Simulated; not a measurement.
**Nudged elastic band run: FGaH2OS**

Input file:

```yaml
crystal:
  periodic: [false, false, false]
  atoms:
    - { symbol: F, position_ang: [-0.484997, -2.582889, 0.241309] }
    - { symbol: Ga, position_ang: [0.295552, -0.992327, 0.265513] }
    - { symbol: O, position_ang: [-0.973767, 0.308376, 0.081705] }
    - { symbol: S, position_ang: [-0.3488, 1.902525, 0.164429] }
    - { symbol: H, position_ang: [1.829717, -0.795004, 0.431512] }
    - { symbol: H, position_ang: [-0.317705, 2.15933, -1.184478] }
basis:
  gaussian: { orbitals: def2-mTZVP }
hamiltonian:
  xc: pbe
neb:
  order_check: false
  images: 7
  f_tol: 0.05
  max_iterations: 60
  final_atoms:
    - { symbol: F, position_ang: [0.11910132, -2.26363838, -0.04260646] }
    - { symbol: Ga, position_ang: [0.39291853, -1.62522251, 1.69969945] }
    - { symbol: O, position_ang: [0.1666272, 0.28828874, 0.10201961] }
    - { symbol: S, position_ang: [-0.79296754, 1.67136875, -0.24795374] }
    - { symbol: H, position_ang: [-0.04610176, -0.42498854, -0.55130286] }
    - { symbol: H, position_ang: [0.16042225, 2.35420295, -0.95986599] }
  initial_path:
    images:
      - { positions_ang: [[-0.484997, -2.582889, 0.241309], [0.295552, -0.992327, 0.265513], [-0.973767, 0.308376, 0.081705], [-0.3488, 1.902525, 0.164429], [1.829717, -0.795004, 0.431512], [-0.317705, 2.15933, -1.184478]] }
      - { positions_ang: [[-0.48705786, -2.60896824, 0.23871675], [0.34681439, -1.06525991, 0.30273876], [-0.84570043, 0.27495549, 0.08691829], [-0.29815414, 1.8793844, 0.17395867], [1.56799985, -0.6138201, 0.36603143], [-0.28390181, 2.13371936, -1.16837389]] }
      - { positions_ang: [[-0.48911871, -2.63504748, 0.2361245], [0.39807678, -1.13819283, 0.33996451], [-0.71763386, 0.24153498, 0.09213157], [-0.24750829, 1.85624381, 0.18348833], [1.3062827, -0.43263621, 0.30055085], [-0.25009862, 2.10810873, -1.15226977]] }
      - { positions_ang: [[-0.49117957, -2.66112672, 0.23353225], [0.44933917, -1.21112574, 0.37719027], [-0.58956728, 0.20811447, 0.09734486], [-0.19686243, 1.83310321, 0.193018], [1.04456555, -0.25145231, 0.23507028], [-0.21629543, 2.08249809, -1.13616566]] }
      - { positions_ang: [[-0.49324043, -2.68720596, 0.23094], [0.50060156, -1.28405866, 0.41441603], [-0.46150071, 0.17469396, 0.10255814], [-0.14621657, 1.80996262, 0.20254766], [0.7828484, -0.07026841, 0.1695897], [-0.18249224, 2.05688745, -1.12006154]] }
      - { positions_ang: [[-0.34015499, -2.58131406, 0.16255339], [0.4736808, -1.36934962, 0.73573688], [-0.30446873, 0.20309265, 0.10242351], [-0.30790431, 1.77531415, 0.08992231], [0.57561086, -0.15894844, -0.01063344], [-0.09676362, 2.13121633, -1.08001266]] }
      - { positions_ang: [[-0.18706955, -2.47542217, 0.09416677], [0.44676004, -1.45464059, 1.05705774], [-0.14743676, 0.23149135, 0.10228888], [-0.46959206, 1.74066569, -0.02270304], [0.36837332, -0.24762848, -0.19085658], [-0.011035, 2.2055452, -1.03996377]] }
      - { positions_ang: [[-0.03398412, -2.36953028, 0.02578016], [0.41983928, -1.53993155, 1.37837859], [0.00959522, 0.25989004, 0.10215424], [-0.6312798, 1.70601722, -0.13532839], [0.16113578, -0.33630851, -0.37107972], [0.07469363, 2.27987407, -0.99991488]] }
      - { positions_ang: [[0.11910132, -2.26363838, -0.04260646], [0.39291853, -1.62522251, 1.69969945], [0.1666272, 0.28828874, 0.10201961], [-0.79296754, 1.67136875, -0.24795374], [-0.04610176, -0.42498854, -0.55130286], [0.16042225, 2.35420295, -0.95986599]] }
```

Command:

```bash
$ dft run input.yaml --threads 2 --pin off --max-ram 3072MiB --backend cpu --events-out ev --progress --plain --runs-dir out
```

Output, in part (warnings, iteration lines):

```
NEB end point (image 0): max|allowed force component| = 1.906e-2 eV/Å (the criterion of neb.relax_end_points is 1.000e-2)
NEB end point (image 8): max|allowed force component| = 1.283e-2 eV/Å (the criterion of neb.relax_end_points is 1.000e-2)
NEB iter   1: max|band force component| = 1.554e1 eV/Å  barrier→ = 6.1960 eV  barrier← = 6.3335 eV  Δτ_max = 0.1908 Å  (255 SCF iters)
NEB iter   2: max|band force component| = 5.219e0 eV/Å  barrier→ = 2.9575 eV  barrier← = 3.0950 eV  Δτ_max = 0.1966 Å  (235 SCF iters)
NEB iter   3: max|band force component| = 2.328e0 eV/Å  barrier→ = 2.1805 eV  barrier← = 2.3180 eV  Δτ_max = 0.1942 Å  (233 SCF iters)
NEB iter   4: max|band force component| = 2.032e0 eV/Å  barrier→ = 2.0910 eV  barrier← = 2.2285 eV  Δτ_max = 0.2000 Å  (244 SCF iters)
NEB iter   5: max|band force component| = 1.564e0 eV/Å  barrier→ = 1.9742 eV  barrier← = 2.1117 eV  Δτ_max = 0.2000 Å  (238 SCF iters)
NEB iter   6: max|band force component| = 1.077e1 eV/Å  barrier→ = 1.7447 eV  barrier← = 1.8822 eV  Δτ_max = 0.1007 Å  (245 SCF iters)
NEB iter   7: max|band force component| = 3.323e0 eV/Å  barrier→ = 1.6904 eV  barrier← = 1.8279 eV  Δτ_max = 0.2000 Å  (219 SCF iters)
NEB iter   8: max|band force component| = 2.177e0 eV/Å  barrier→ = 1.7800 eV  barrier← = 1.9175 eV  Δτ_max = 0.1989 Å  (236 SCF iters)
NEB iter   9: max|band force component| = 2.156e0 eV/Å  barrier→ = 1.9555 eV  barrier← = 2.0930 eV  Δτ_max = 0.1974 Å  (223 SCF iters)
NEB iter  10: max|band force component| = 2.771e0 eV/Å  barrier→ = 1.8853 eV  barrier← = 2.0228 eV  Δτ_max = 0.1018 Å  (225 SCF iters)
NEB iter  11: max|band force component| = 9.437e-1 eV/Å  barrier→ = 1.7353 eV  barrier← = 1.8728 eV  Δτ_max = 0.1986 Å  (214 SCF iters)
NEB iter  12: max|band force component| = 7.656e-1 eV/Å  barrier→ = 1.3848 eV  barrier← = 1.5223 eV  Δτ_max = 0.1974 Å  (226 SCF iters)
NEB iter  13: max|band force component| = 7.152e-1 eV/Å  barrier→ = 1.0947 eV  barrier← = 1.2322 eV  Δτ_max = 0.1995 Å  (224 SCF iters)
NEB iter  14: max|band force component| = 8.750e-1 eV/Å  barrier→ = 0.9151 eV  barrier← = 1.0526 eV  Δτ_max = 0.1000 Å  (226 SCF iters)
NEB iter  15: max|band force component| = 1.093e0 eV/Å  barrier→ = 0.8391 eV  barrier← = 0.9766 eV  CI = image 1  Δτ_max = 0.1995 Å  (205 SCF iters)
NEB iter  16: max|band force component| = 1.132e0 eV/Å  barrier→ = 1.0193 eV  barrier← = 1.1568 eV  CI = image 1  Δτ_max = 0.1970 Å  (226 SCF iters)
NEB iter  17: max|band force component| = 1.015e0 eV/Å  barrier→ = 0.9982 eV  barrier← = 1.1357 eV  CI = image 1  Δτ_max = 0.1995 Å  (218 SCF iters)
NEB iter  18: max|band force component| = 9.025e-1 eV/Å  barrier→ = 0.8140 eV  barrier← = 0.9515 eV  CI = image 1  Δτ_max = 0.2000 Å  (217 SCF iters)
NEB iter  19: max|band force component| = 1.122e0 eV/Å  barrier→ = 0.8017 eV  barrier← = 0.9392 eV  CI = image 1  Δτ_max = 0.2000 Å  (216 SCF iters)
NEB iter  20: max|band force component| = 1.342e0 eV/Å  barrier→ = 0.8380 eV  barrier← = 0.9755 eV  CI = image 1  Δτ_max = 0.2000 Å  (213 SCF iters)
NEB iter  21: max|band force component| = 1.605e0 eV/Å  barrier→ = 0.9928 eV  barrier← = 1.1303 eV  CI = image 1  Δτ_max = 0.1946 Å  (219 SCF iters)
NEB iter  22: max|band force component| = 2.686e0 eV/Å  barrier→ = 0.8107 eV  barrier← = 0.9482 eV  CI = image 2  Δτ_max = 0.2000 Å  (216 SCF iters)
NEB iter  23: max|band force component| = 1.156e0 eV/Å  barrier→ = 0.8885 eV  barrier← = 1.0260 eV  CI = image 2  Δτ_max = 0.2000 Å  (216 SCF iters)
NEB iter  24: max|band force component| = 1.557e0 eV/Å  barrier→ = 1.2073 eV  barrier← = 1.3448 eV  CI = image 2  Δτ_max = 0.1998 Å  (213 SCF iters)
NEB iter  25: max|band force component| = 1.649e0 eV/Å  barrier→ = 1.3021 eV  barrier← = 1.4396 eV  CI = image 2  Δτ_max = 0.2000 Å  (206 SCF iters)
NEB iter  26: max|band force component| = 1.672e0 eV/Å  barrier→ = 0.9687 eV  barrier← = 1.1062 eV  CI = image 2  Δτ_max = 0.1994 Å  (210 SCF iters)
NEB iter  27: max|band force component| = 1.421e0 eV/Å  barrier→ = 0.7624 eV  barrier← = 0.8999 eV  CI = image 2  Δτ_max = 0.1997 Å  (217 SCF iters)
NEB iter  28: max|band force component| = 1.045e0 eV/Å  barrier→ = 0.5558 eV  barrier← = 0.6932 eV  CI = image 2  Δτ_max = 0.1997 Å  (209 SCF iters)
NEB iter  29: max|band force component| = 1.270e0 eV/Å  barrier→ = 0.5407 eV  barrier← = 0.6782 eV  CI = image 2  Δτ_max = 0.2000 Å  (211 SCF iters)
NEB iter  30: max|band force component| = 1.018e0 eV/Å  barrier→ = 0.4995 eV  barrier← = 0.6370 eV  CI = image 2  Δτ_max = 0.1970 Å  (217 SCF iters)
NEB iter  31: max|band force component| = 1.114e0 eV/Å  barrier→ = 0.4992 eV  barrier← = 0.6367 eV  CI = image 2  Δτ_max = 0.1971 Å  (211 SCF iters)
NEB iter  32: max|band force component| = 1.177e0 eV/Å  barrier→ = 0.4997 eV  barrier← = 0.6372 eV  CI = image 2  Δτ_max = 0.1947 Å  (216 SCF iters)
NEB iter  33: max|band force component| = 1.199e0 eV/Å  barrier→ = 0.5254 eV  barrier← = 0.6629 eV  CI = image 2  Δτ_max = 0.2000 Å  (215 SCF iters)
NEB iter  34: max|band force component| = 1.150e0 eV/Å  barrier→ = 0.5064 eV  barrier← = 0.6439 eV  CI = image 2  Δτ_max = 0.1977 Å  (220 SCF iters)
NEB iter  35: max|band force component| = 1.264e0 eV/Å  barrier→ = 0.4988 eV  barrier← = 0.6363 eV  CI = image 2  Δτ_max = 0.2000 Å  (218 SCF iters)
NEB iter  36: max|band force component| = 1.088e0 eV/Å  barrier→ = 0.4343 eV  barrier← = 0.5718 eV  CI = image 2  Δτ_max = 0.1941 Å  (210 SCF iters)
NEB iter  37: max|band force component| = 1.247e0 eV/Å  barrier→ = 0.4363 eV  barrier← = 0.5738 eV  CI = image 2  Δτ_max = 0.2000 Å  (207 SCF iters)
NEB iter  38: max|band force component| = 1.260e0 eV/Å  barrier→ = 0.4359 eV  barrier← = 0.5734 eV  CI = image 2  Δτ_max = 0.1945 Å  (219 SCF iters)
NEB iter  39: max|band force component| = 1.399e0 eV/Å  barrier→ = 0.4252 eV  barrier← = 0.5627 eV  CI = image 2  Δτ_max = 0.2000 Å  (210 SCF iters)
NEB iter  40: max|band force component| = 1.399e0 eV/Å  barrier→ = 0.4311 eV  barrier← = 0.5686 eV  CI = image 2  Δτ_max = 0.1946 Å  (210 SCF iters)
NEB iter  41: max|band force component| = 1.514e0 eV/Å  barrier→ = 0.4077 eV  barrier← = 0.5452 eV  CI = image 2  Δτ_max = 0.2000 Å  (210 SCF iters)
NEB iter  42: max|band force component| = 1.422e0 eV/Å  barrier→ = 0.4083 eV  barrier← = 0.5458 eV  CI = image 2  Δτ_max = 0.1947 Å  (210 SCF iters)
NEB iter  43: max|band force component| = 1.466e0 eV/Å  barrier→ = 0.3838 eV  barrier← = 0.5213 eV  CI = image 2  Δτ_max = 0.2000 Å  (208 SCF iters)
NEB iter  44: max|band force component| = 1.452e0 eV/Å  barrier→ = 0.4028 eV  barrier← = 0.5403 eV  CI = image 2  Δτ_max = 0.1948 Å  (220 SCF iters)
NEB iter  45: max|band force component| = 1.504e0 eV/Å  barrier→ = 0.3883 eV  barrier← = 0.5258 eV  CI = image 2  Δτ_max = 0.2000 Å  (214 SCF iters)
NEB iter  46: max|band force component| = 1.463e0 eV/Å  barrier→ = 0.4081 eV  barrier← = 0.5456 eV  CI = image 2  Δτ_max = 0.1947 Å  (208 SCF iters)
NEB iter  47: max|band force component| = 1.490e0 eV/Å  barrier→ = 0.3843 eV  barrier← = 0.5218 eV  CI = image 2  Δτ_max = 0.2000 Å  (211 SCF iters)
NEB iter  48: max|band force component| = 1.398e0 eV/Å  barrier→ = 0.3995 eV  barrier← = 0.5370 eV  CI = image 2  Δτ_max = 0.1948 Å  (209 SCF iters)
NEB iter  49: max|band force component| = 1.400e0 eV/Å  barrier→ = 0.3820 eV  barrier← = 0.5195 eV  CI = image 2  Δτ_max = 0.2000 Å  (211 SCF iters)
NEB iter  50: max|band force component| = 1.279e0 eV/Å  barrier→ = 0.3879 eV  barrier← = 0.5254 eV  CI = image 2  Δτ_max = 0.1944 Å  (212 SCF iters)
NEB iter  51: max|band force component| = 1.300e0 eV/Å  barrier→ = 0.3647 eV  barrier← = 0.5022 eV  CI = image 2  Δτ_max = 0.2000 Å  (211 SCF iters)
NEB iter  52: max|band force component| = 1.294e0 eV/Å  barrier→ = 0.3887 eV  barrier← = 0.5262 eV  CI = image 2  Δτ_max = 0.1944 Å  (220 SCF iters)
NEB iter  53: max|band force component| = 1.342e0 eV/Å  barrier→ = 0.3659 eV  barrier← = 0.5034 eV  CI = image 2  Δτ_max = 0.2000 Å  (210 SCF iters)
NEB iter  54: max|band force component| = 1.299e0 eV/Å  barrier→ = 0.3908 eV  barrier← = 0.5283 eV  CI = image 2  Δτ_max = 0.1946 Å  (208 SCF iters)
NEB iter  55: max|band force component| = 1.348e0 eV/Å  barrier→ = 0.3662 eV  barrier← = 0.5037 eV  CI = image 2  Δτ_max = 0.2000 Å  (211 SCF iters)
NEB iter  56: max|band force component| = 1.307e0 eV/Å  barrier→ = 0.3922 eV  barrier← = 0.5297 eV  CI = image 2  Δτ_max = 0.1948 Å  (208 SCF iters)
NEB iter  57: max|band force component| = 1.293e0 eV/Å  barrier→ = 0.3693 eV  barrier← = 0.5068 eV  CI = image 2  Δτ_max = 0.2000 Å  (215 SCF iters)
NEB iter  58: max|band force component| = 1.248e0 eV/Å  barrier→ = 0.3943 eV  barrier← = 0.5318 eV  CI = image 2  Δτ_max = 0.1943 Å  (209 SCF iters)
NEB iter  59: max|band force component| = 1.285e0 eV/Å  barrier→ = 0.3626 eV  barrier← = 0.5001 eV  CI = image 2  Δτ_max = 0.2000 Å  (213 SCF iters)
NEB iter  60: max|band force component| = 1.285e0 eV/Å  barrier→ = 0.3971 eV  barrier← = 0.5346 eV  CI = image 2  Δτ_max = 0.1944 Å  (214 SCF iters)
Error: NEB band did not converge after 60 iterations: max|band force component| = 1.28e0 eV/Å (threshold 5.0e-2); raise `neb.max_iterations` in a new run, which can start from the last band evaluated (`neb.initial_path`, with `crystal.atoms` and `neb.final_atoms` set to its first and last images), …
```

The run ended unconverged. The band didn't meet its force threshold, so its energies are provisional: the largest band force was still 1.28 eV/Å, and over the last iterations the top moved between 0.36 and 0.40 eV. Neighbouring images lie up to 2.5 Å apart, so the band is torn or far too coarse. The orbitals stay closed-shell, which can raise the energy where a bond breaks towards radicals; this wasn't checked here.

Final band (atoms are numbered from 1 in the order of the input):

```json
{"image": "0", "path coordinate (Å)": "0.00", "energy (kcal/mol)": "0.0", "Ga2–O3 (Å)": "1.83", "Ga2–H5 (Å)": "1.56", "O3–H5 (Å)": "3.03"}
{"image": "1", "path coordinate (Å)": "2.54", "energy (kcal/mol)": "0.8", "Ga2–O3 (Å)": "1.82", "Ga2–H5 (Å)": "1.55", "O3–H5 (Å)": "2.94"}
{"image": "2", "path coordinate (Å)": "5.08", "energy (kcal/mol)": "9.2", "Ga2–O3 (Å)": "2.42", "Ga2–H5 (Å)": "2.01", "O3–H5 (Å)": "1.03"}
{"image": "3", "path coordinate (Å)": "6.33", "energy (kcal/mol)": "-1.0", "Ga2–O3 (Å)": "2.36", "Ga2–H5 (Å)": "2.79", "O3–H5 (Å)": "0.97"}
{"image": "4", "path coordinate (Å)": "7.58", "energy (kcal/mol)": "-1.5", "Ga2–O3 (Å)": "2.52", "Ga2–H5 (Å)": "2.91", "O3–H5 (Å)": "0.98"}
{"image": "5", "path coordinate (Å)": "8.83", "energy (kcal/mol)": "-2.5", "Ga2–O3 (Å)": "2.50", "Ga2–H5 (Å)": "2.59", "O3–H5 (Å)": "0.99"}
{"image": "6", "path coordinate (Å)": "10.07", "energy (kcal/mol)": "-2.4", "Ga2–O3 (Å)": "2.45", "Ga2–H5 (Å)": "2.65", "O3–H5 (Å)": "0.99"}
{"image": "7", "path coordinate (Å)": "11.32", "energy (kcal/mol)": "-2.2", "Ga2–O3 (Å)": "2.80", "Ga2–H5 (Å)": "2.54", "O3–H5 (Å)": "0.99"}
{"image": "8", "path coordinate (Å)": "12.57", "energy (kcal/mol)": "-3.2", "Ga2–O3 (Å)": "2.50", "Ga2–H5 (Å)": "2.59", "O3–H5 (Å)": "0.99"}
```

Time of the run: 7.2 min on 2 threads of Intel(R) Xeon(R) Platinum 8488C (Sapphire Rapids), on a shared host, peak memory 0.16 GiB.
